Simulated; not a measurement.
Values are calculated unless marked as measured or tabulated.
Sg II, configuration [Rn] 5f14 6d3 7s2.

Code: a radial shooting solver on a logarithmic mesh with Libxc functionals. Model: Dirac Kohn-Sham, LDA (Slater exchange, Perdew-Wang correlation), spin-unpolarised, spherical densities, point nucleus; open shells fill j = l - 1/2 first.

Energy parts (eV):
part                       energy
total                 -1110445.99
kinetic                1518304.81
electron-nucleus      -3014356.89
Hartree                 402205.42
exchange-correlation    -16599.34

Orbitals (lengths in bohr, moments of r in powers of bohr; r(90%) holds 90 % of the orbital's charge):
| orbital | occ. | eigenvalue (eV) | <1/r> | r(90%) |
|---|---|---|---|---|
| 1s1/2 | 2 | -165828.6 | 165.6 | 0.0205 |
| 2s1/2 | 2 | -32821.85 | 43.40 | 0.0715 |
| 2p1/2 | 2 | -31757.65 | 43.12 | 0.0610 |
| 2p3/2 | 4 | -23769.83 | 26.91 | 0.0775 |
| 3s1/2 | 2 | -8650.437 | 15.36 | 0.174 |
| 3p1/2 | 2 | -8173.829 | 15.20 | 0.167 |
| 3p3/2 | 4 | -6266.157 | 10.88 | 0.197 |
| 3d3/2 | 4 | -5568.836 | 10.78 | 0.175 |
| 3d5/2 | 6 | -5222.215 | 10.07 | 0.183 |
| 4s1/2 | 2 | -2390.783 | 6.551 | 0.362 |
| 4p1/2 | 2 | -2169.142 | 6.417 | 0.361 |
| 4p3/2 | 4 | -1637.661 | 4.939 | 0.418 |
| 4d3/2 | 4 | -1304.704 | 4.772 | 0.417 |
| 4d5/2 | 6 | -1214.484 | 4.519 | 0.432 |
| 4f5/2 | 6 | -775.6975 | 4.297 | 0.419 |
| 4f7/2 | 8 | -749.8016 | 4.202 | 0.426 |
| 5s1/2 | 2 | -586.6217 | 3.004 | 0.712 |
| 5p1/2 | 2 | -492.2798 | 2.882 | 0.735 |
| 5p3/2 | 4 | -346.5168 | 2.306 | 0.854 |
| 5d3/2 | 4 | -212.8321 | 2.093 | 0.936 |
| 5d5/2 | 6 | -191.7612 | 1.988 | 0.976 |
| 6s1/2 | 2 | -99.2198 | 1.274 | 1.53 |
| 6p1/2 | 2 | -68.9098 | 1.149 | 1.69 |
| 6p3/2 | 4 | -43.5968 | 0.9012 | 2.08 |
| 5f5/2 | 6 | -39.7112 | 1.541 | 1.32 |
| 5f7/2 | 8 | -36.0057 | 1.497 | 1.36 |
| 7s1/2 | 2 | -14.2584 | 0.4534 | 4.04 |
| 6d3/2 | 3 | -12.6537 | 0.6147 | 3.21 |
| 6d5/2 | 0 | -11.0835 | 0.5692 | 3.46 |

The highest occupied level is 6d3/2 at -12.654 eV. The density falls to 0.001 e/bohr^3 at r = 4.42 bohr. For comparison, the ionisation energy in NIST's Atomic Spectra Database is 17.1 eV (semi-empirical). In exact Kohn-Sham theory the highest level is minus the ionisation energy, but local and semilocal functionals leave it too shallow, through self-interaction and a potential that decays too fast; potentials with the right tail come closer. Summed over all electrons, <r^2> = 71.45 bohr^2, which gives a Langevin (diamagnetic) susceptibility term of -56.6 x 10^-6 cm^3/mol.

Beside tabulated values, note that spin-unpolarised runs miss the spin-polarisation part of the exchange energy of open shells.

The calculation behind this took 0.23 s on one thread (processor not recorded).
